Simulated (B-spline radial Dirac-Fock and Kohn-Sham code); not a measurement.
Satellites and hypersatellites of the K lines of Pu⁶⁺

System: Pu⁶⁺, [Xe] 4f14 5d10 5f3 6s2 6p5.

The run's input, task.json:

```json
{"items": [{
  "Z": 94,
  "q": 6,
  "cfg": [[1, 0, 2], [2, 0, 2], [2, 1, 6], [3, 0, 2], [3, 1, 6], [3, 2, 10], [4, 0, 2], [4, 1, 6], [4, 2, 10], [4, 3, 14], [5, 0, 2], [5, 1, 6], [5, 2, 10], [5, 3, 3], [6, 0, 2], [6, 1, 5]],
  "A": 244,
  "rrms": 5.8948,
  "do": ["binding", "quiet", "double"]
}]}
```

Run with: `python xray_run.py task.json out`

Calculated with a B-spline atomic structure program, using relaxed Dirac-Fock hole states (ΔSCF) with Breit and QED corrections and a finite nucleus. Each two-hole energy is an average over J within one jj subconfiguration, not an observable level; in light atoms, where LS coupling holds, the j-resolved values are not observed lines, and for a K spectator the Kα1 hypersatellite is nearly forbidden. The model has no electron correlation.

Lines without a spectator: Kα2 (K-L2) 99514.1 eV, Kα1 (K-L3) 103724.3 eV, Kβ3 (K-M2) 116222.0 eV, Kβ1 (K-M3) 117205.9 eV. Shifts in eV with one spectator hole (a dash: not computed, or left out as unreliable):

```csv
spectator hole,Kα2,Kα1,Kβ3,Kβ1
K (1s),+1457.1,+1649.4,+1912.0,+1958.4
L2 (2p1/2),+208.4,+305.6,–,+520.7
L3 (2p3/2),+113.3,+140.8,+315.6,–
M2 (3p1/2),–,+53.0,+88.7,+106.6
M3 (3p3/2),+19.40,–,+60.2,+63.9
M4 (3d3/2),+5.39,+3.17,–,–
M5 (3d5/2),-1.09,+4.85,–,–
```
